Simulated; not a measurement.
Reactions of `CC[Si](F)(F)F`.

Computed with an electronic-structure code on PBE0-D4/def2-TZVP structures; ΔE is electronic, products minus reactants. CBS: MP2 limit from def2 TZ/QZ plus the TZ coupled-cluster correction, frozen cores. This one scheme is used for every species. Functionals use def2-TZVPP. No spin–orbit coupling; open shells (•) take unrestricted orbitals. For Se outer-core shells are correlated without core-valence functions, which leaves a few kJ/mol of doubt a bond. Scalar relativity is left out up to krypton. One conformer a species, not always the lowest.

```
                                                       reaction  r2SCAN-D4 (kJ/mol)  CCSD/CBS(def2) (kJ/mol)
               `CC[Si](F)(F)F` + CH₃OH → `CO[Si](F)(F)F` + `CC`                -108                     -111
                         `CC[Si](F)(F)F` → `F[SiH](F)F` + `C=C`                 167                      152
`CC[Si](F)(F)F` + `O[SiH](O)O` → `O[SiH](O)O[Si](F)(F)F` + `CC`                -125                     -130
                    `CC[Si](F)(F)F` + H₂ → `C[Si](F)(F)F` + CH₄                 -83                      -84
             `CC[Si](F)(F)F` + H₂Se → `F[Si](F)(F)[SeH]` + `CC`                 -47                      -46
`CC[Si](F)(F)F` + `N[SiH](N)F` → `CC[Si](N)(N)F` + `F[SiH](F)F`                  12                       10
           `CC[Si](F)(F)F` → `C[Si](F)(F)F` + `[CH2]` (triplet)                 399                      412
               `CC[Si](F)(F)F` → `[CH3]`• + `[CH2][Si](F)(F)F`•                 361                      381
                  `CC[Si](F)(F)F` + H₂S → `F[Si](F)(F)CS` + CH₄                  11                       16
                               `CC[Si](F)(F)F` → F₂ + `CC[Si]F`                1062                     1078
```

(1) Give the CCSD(T)/CBS values in the same order. (Estimate.)

Largest T1 diagnostic: 0.013, for `CC[Si]F`.

## Answers

(1) Computed: -108, 152, -126, -80, -46, 9, 423, 393, 14, 1066 kJ/mol.

Wall-clock times of runs on species here (2 to 15 atoms): PBE0-D4/def2-TZVPP single point (22 runs), 0.05 to 4 s each on 2 to 4 threads, plus one NVIDIA H100 GPU for 2 of the runs; PBE0-D4/def2-TZVP vibrational analysis (20 runs), 0.15 s to 2.1 min each on 2 to 4 threads, plus one NVIDIA H100 GPU for one of the runs. They ran on various AMD EPYC, Arm Neoverse and Intel Xeon processors (where recorded). Some hosts and some GPUs were shared, so the times are rough. The program was a development build.
